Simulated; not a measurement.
Energy difference 8 R1 + R2 → P1 + 6 P2, each structure at its B3LYP-D3(BJ)/def2-TZVP stationary point, reached from a drawn start (curvature not checked).
R1: H atom, charge 0, multiplicity 2.
P1: H2S (SMILES S), charge 0, multiplicity 1.
P2: HF (SMILES F), charge 0, multiplicity 1.
R2, F6S (SMILES F[S](F)(F)(F)(F)F) (charge 0, multiplicity 1):
```xyz
7

S      0.0000     0.0000     0.0000
F      1.5784     0.0000     0.0000
F     -1.5784     0.0000     0.0000
F      0.0000     1.5784     0.0000
F      0.0000    -1.5784     0.0000
F      0.0000     0.0000     1.5784
F      0.0000     0.0000    -1.5784
```

P less R. No zero-point or thermal terms.

Correlated levels freeze the cores.

The values were computed with Gaussian orbitals. No computed number here is a measurement.

PBE/def2-TZVPP gives -22.468 eV for the reaction energy.

Task: Where do these levels fall relative to PBE: r2SCAN/def2-TZVPP, B3LYP/def2-TZVPP, wB97M-V/def2-TZVPP, B2PLYP/def2-TZVPP, MP2/cc-pV(Q+d)Z, CCSD(T)/cc-pV(T+d)Z.

Result: r2SCAN/def2-TZVPP 0.030; B3LYP/def2-TZVPP -1.600; wB97M-V/def2-TZVPP -0.771; B2PLYP/def2-TZVPP -1.246; MP2/cc-pV(Q+d)Z -0.474; CCSD(T)/cc-pV(T+d)Z -1.244 eV. 1 of 6 lie above PBE; the widest gap is to B3LYP/def2-TZVPP.
